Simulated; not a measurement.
Reaction (redistribution): `[NH2][Hf]([F])([F])[Cl]` + `FCO[SiH3]` → `[F][Hf]([F])([F])[Cl]` + `NCO[SiH3]`

Calculated with an electronic-structure code (gas phase, PBE0-D4/def2-TZVP geometries, no zero-point term in ΔE). CCSD(T)/CBS adds triple-zeta CCSD(T) − MP2 to the extrapolated MP2 energy (def2 sets, frozen cores). Functionals use def2-TZVPP. B3LYP here is the variant with VWN-RPA as its local correlation; programs differ in this. HSE06 is defined as in plane-wave codes. Elements past krypton have def2 core potentials. For Hf outer-core shells are correlated without core-valence functions, which leaves a few kJ/mol of doubt a bond. Each species was taken in one conformer, which may not be the lowest.

```csv
level,ΔE (kJ/mol),difference from CCSD(T)/CBS
PBE-D4,-114.9,-2.8
B97M-V,-117.6,-5.5
PBE0-D4,-112.8,-0.7
B3LYP-D4,-112.0,0.1
r2SCANh-D4,-113.8,-1.7
r2SCAN0-D4,-112.5,-0.4
BHLYP-D4,-109.6,2.5
ωB97X-V,-113.7,-1.6
B2PLYP,-113.6,-1.5
r2SCANh,-113.8,-1.7
HSE06,-112.6,-0.5
LC-ωPBE,-118.6,-6.5
CCSD/def2-SVP,-117.5,-5.4
MP2/def2-QZVPP,-115.6,-3.5
HF/CBS(def2),-109.4,2.7
MP2/CBS(def2),-115.6,-3.5
CCSD(T)/CBS,-112.1,0
```

Largest T1 diagnostic among the species: 0.016.

Leaving LDA and LC-ωPBE aside and taking each functional with its dispersion term where it has one, the values, not all of them listed here, spread over 9.0 kJ/mol, from revPBE-D4 to BHLYP-D4. From BLYP to BHLYP (50 % exact exchange), in def2-TZVPP and without D4, ΔE moves by +3.0 kJ/mol.

CCSD(T)/CBS has its own doubt, a few kJ/mol and more with outer-core shells, so smaller differences from it don't rank the levels.

Wall times of runs on species here (5 to 11 atoms): revPBE-D4/def2-TZVPP single point (4 runs), 1.2 to 2.4 s each; CCSD(T)/def2-SVP single point (4 runs), 3.5 to 6.5 s each; wB97X-V/def2-TZVPP single point (4 runs), 4.7 to 11 s each; CCSD(T)/def2-TZVPP single point (4 runs), 70 s to 7.1 min each. They ran on 2 to 4 threads of Arm Neoverse V1 or Arm Neoverse V2. The hosts were shared, so the times are rough. The program was a development build.
